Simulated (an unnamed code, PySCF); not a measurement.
C4H8Cl2Ge (SMILES C=[CH][Ge]([Cl])([Cl])[CH2]C), singlet, at a GFN2-xTB geometry, with bond 10-2 at 1.4 times its length. Base run: CASSCF(4,4)/STO-3G (PySCF).

PySCF was given this input:
```python
from pyscf import gto, scf, mcscf
import numpy

mol = gto.M(
    atom='''
C    -2.87438143   -0.58842653   -0.83016204
C    -1.88022239   -1.03505048   -0.08483616
Ge   -0.08542244   -0.18079160    0.01070234
Cl   -0.12282023    1.62366547   -1.13017071
Cl    0.22422533    0.40806623    2.04530003
C     1.49327874   -1.30562379   -0.57572680
C     2.81945040   -0.58133604   -0.41197846
H    -2.76179668    0.28432823   -1.45416183
H    -3.84054031   -1.07080547   -0.85108843
H    -2.06359916   -2.25747967    0.78849538
H     1.33217023   -1.57761586   -1.61825657
H     1.48449765   -2.22180452    0.01362919
H     2.98189691   -0.31189226    0.62998714
H     3.64246774   -1.21606577   -0.73644948
H     2.83339020    0.33058347   -1.00608511
''',
    basis='sto-3g',
    verbose=4,
)

mf = scf.RHF(mol)
mf.kernel()
mc = mcscf.CASSCF(mf, 4, 4)
mc.fix_spin_(ss=0.0)
mc.kernel()
occ = numpy.linalg.eigvalsh(mc.fcisolver.make_rdm1(mc.ci, mc.ncas, mc.nelecas))[::-1]
ss = mc.fcisolver.spin_square(mc.ci, mc.ncas, mc.nelecas)[0]
print('natural occupations', occ.round(4), ' <S^2>', round(ss, 4))
```

Programs used: unnamed code, PySCF; a row that names a program was run with it.

Each row names what was changed in the base input (with any setting that the change needs).

| change | ΔE vs base (mEh) | natural occupations | <S^2> of the state | outcome |
|---|---|---|---|---|
| base | 0.000 | 1.98 1.89 0.11 0.02 | 0.00 | converged |
| active space = 6 electrons, 5 orbitals | (withheld) | (withheld) | 0.00 | converged |
| correction = SC-NEVPT2 | -233.0 | 1.98 1.89 0.11 0.02 | 0.00 | converged |
| fix_spin_ = off | 0.000 | 1.98 1.89 0.11 0.02 | 0.00 | converged |
| active space = 6 electrons, 7 orbitals | -39.657 | 1.97 1.92 1.88 0.11 0.08 0.03 0.00 | 0.00 | converged |
| state_average = 2 states | (withheld) | - | - | converged |
| code = unnamed | -23.989 | - | - | converged |
| start = MP2 natural orbitals | -24.020 | 1.92 1.88 0.12 0.08 | 0.00 | converged |
| solver = newton | 0.000 | 1.98 1.89 0.11 0.02 | 0.00 | converged |
| code = unnamed; correction = SC-NEVPT2, all electrons | (withheld) | - | - | converged |
| active space = 10 electrons, 9 orbitals | - | - | - | not converged |

Question: Complete the blanks.

Answer: 
- active space = 6 electrons, 5 orbitals, ΔE vs base (mEh): -1.389
- active space = 6 electrons, 5 orbitals, natural occupations: 2.00 1.98 1.89 0.11 0.03
- state_average = 2 states, ΔE vs base (mEh): -20.375
- code = unnamed; correction = SC-NEVPT2, all electrons, ΔE vs base (mEh): -245.0

Active orbitals are taken around the Fermi level unless the row says otherwise; CASSCF can end in different local minima, and two programs can end on different orbitals. State-averaged rows give the lowest state.
